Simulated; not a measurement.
Reactions of CH$_{5}$AlBF, SMILES `C[B](F)[AlH2]`.

Calculated with an electronic-structure code (gas phase, PBE0-D4/def2-TZVP geometries, no zero-point term in ΔE). CCSD(T)/CBS adds triple-zeta CCSD(T) − MP2 to the extrapolated MP2 energy (def2 sets, frozen cores). This one scheme is used for every species, atoms too. Open shells (•) are unrestricted, without spin–orbit coupling. Spin–orbit coupling would lower the free atoms: a little for Al, B, C, F. Each species was taken in one conformer, which may not be the lowest. Close contacts that the SMILES don't draw, and that count in the energies: Al···F 2.14 Å in `FC[BH][AlH2]`.

(1) Order these by ΔE at CCSD(T)/CBS, lowest first. (An estimate is asked.)
A. `C[B](F)[AlH2]` + `O[SiH](O)[SiH3]` → `O[SiH]([SiH3])[O][AlH2]` + `CBF`
B. `C[B](F)[AlH2]` + `C[NH][AlH2]` → `C[N]([AlH2])[AlH2]` + `CBF`
C. `C[B](F)[AlH2]` + NH₃ → `CB(N)F` + `[AlH3]`
D. `C[B](F)[AlH2]` → Al• + B• + C• + F• + 5 H•
E. `C[B](F)[AlH2]` → `FC[BH][AlH2]`
F. `C[B](F)[AlH2]` + CH₄ → `C[B](C)[AlH2]` + H–F
G. `C[B](F)[AlH2]` + H–F → `CB(F)F` + `[AlH3]`
H. `C[B](F)[AlH2]` + `C[SiH3]` → `C[SiH2][B](C)[AlH2]` + H–F

Largest T1 diagnostic: 0.018, for Al•.

Answers

(1) A (-209.5 kJ/mol), G (-198.5 kJ/mol), C (-166.7 kJ/mol), B (-131.5 kJ/mol), F (+141.8 kJ/mol), H (+151.7 kJ/mol), E (+217.8 kJ/mol), D (+3102.2 kJ/mol).

Wall times of runs on species here: PBE0-D4/def2-TZVP vibrational analysis (15 runs), 1.2 s to 3.7 min each. They ran on 2 to 4 threads of various AMD EPYC and Arm Neoverse processors (where recorded), plus one NVIDIA H100 GPU for one of the runs. Some shared hosts and GPUs; development build.
